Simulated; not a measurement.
The gradient vanishes at this geometry of C2H5NSi.

```xyz
9

C     -1.2206     0.3034    -0.0369
Si     0.3702    -0.6624    -0.0422
C      1.7834     0.5302     0.1448
N      2.6587     1.3030     0.2639
H     -1.3346     0.8537     0.8980
H     -2.0737    -0.3691    -0.1454
H     -1.2406     1.0181    -0.8606
H      0.5928    -1.3761    -1.3127
H      0.4643    -1.6008     1.0909
```
Charge 0, spin multiplicity 1.

### Question
Minimum or saddle, according to frozen-core MP2/def2-TZVP, restricted?

### Answer
Minimum. Harmonic wavenumbers (cm⁻¹): 138, 162, 258, 345, 500, 584 (the lowest ones).
